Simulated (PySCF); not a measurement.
The dipole of `c1c([P@H](=S)C)ccs1` from its density and from atomic charges.

Coordinates (GFN2-xTB, Å) and charges (e) from the PBE0/pcSseg-1 density (PySCF):

```tsv
atom	x	y	z	Mulliken	IAO	Hirshfeld	ESP-fitted
C1	-2.104	0.797	-0.333	-0.4618	-0.6546	-0.1559	-0.2805
P2	-1.253	-0.564	0.554	+0.5267	+0.9894	+0.3236	+0.1397
S3	-2.011	-2.320	0.309	-0.4113	-0.6080	-0.3238	-0.3848
C4	0.491	-0.401	0.120	-0.3987	-0.2915	-0.0814	+0.1046
C5	1.307	0.734	0.371	+0.0011	-0.1828	-0.0720	-0.2575
C6	2.572	0.559	-0.078	-0.2670	-0.3141	-0.0785	-0.2585
S7	2.797	-0.983	-0.812	+0.2885	+0.3726	+0.1321	+0.0998
C8	1.168	-1.403	-0.511	-0.2003	-0.2945	-0.0706	-0.2320
H9	-1.620	1.755	-0.155	+0.1446	+0.1597	+0.0508	+0.1031
H10	-2.092	0.565	-1.399	+0.1673	+0.1751	+0.0548	+0.1240
H11	-3.139	0.831	0.007	+0.1664	+0.1735	+0.0567	+0.1265
H12	-1.253	-0.067	1.867	+0.0751	-0.0601	-0.0024	+0.0811
H13	0.957	1.622	0.866	+0.0908	+0.1623	+0.0568	+0.1998
H14	3.397	1.241	-0.024	+0.1354	+0.1782	+0.0583	+0.2244
H15	0.780	-2.359	-0.803	+0.1433	+0.1946	+0.0512	+0.2103
```

Problem. What dipole does each set of charges give (1 e·Å = 4.803 D), and what does the density give?

Solution. The full density gives (2.06, 4.19, -0.12) D, 4.67 D in size; dipole vectors point from the negative to the positive end.

```tsv
scheme	μx	μy	μz	size (D)	share of the full size (%)	angle to the full dipole (°)
Mulliken	1.39	3.63	0.03	3.89	83	6
IAO	3.30	3.54	-0.25	4.85	104	17
Hirshfeld	2.14	2.69	-0.25	3.45	74	13
ESP-fitted	2.11	4.32	-0.06	4.81	103	1
```

Problem. Which set comes closest?

Solution. Length of the difference vector: ESP-fitted 0.16 D, Mulliken 0.88 D, IAO 1.41 D, Hirshfeld 1.50 D. Closest: ESP-fitted. 

Problem. What is left for the Hirshfeld atoms' own dipoles?

Solution. The Hirshfeld atoms' densities add up to the full density, so μ = Σ q r + Σ (atomic dipoles). The atomic dipoles sum to (2.06, 4.19, -0.12) − (2.14, 2.69, -0.25) = (-0.08, 1.50, 0.13) D, 1.50 D in size.

Problem. With the origin at the mean of the coordinates, (0.000, 0.001, -0.001) Å, which are the largest single terms, by size, of the Mulliken dipole along the direction of the full one?

Solution. S3 +5.88, P2 -2.72, C6 -2.10, H14 +1.70, H15 -1.21 D; all 15 atoms together +3.87 D. The single terms depend on the origin, their sum doesn't.

Problem. Give the size of the full dipole in other units.

Solution. 4.67 D = 1.836 au = 0.972 e·Å = 15.57 × 10⁻³⁰ C·m.

Geometry: GFN2-xTB, one conformer, isolated molecule.

The values belong to the conformer `[CH3:1][P@@H:2](=[S:3])[c:4]1[cH:5][cH:6][s:7][cH:8]1`: C1–P2–C4–C5 60°.

The PBE0/pcSseg-1 NMR shielding run behind this (15 atoms in its input) took 31 s of wall time on one thread of Arm Neoverse V1, with a peak memory of 0.78 GiB. The host was shared, so the time is rough.
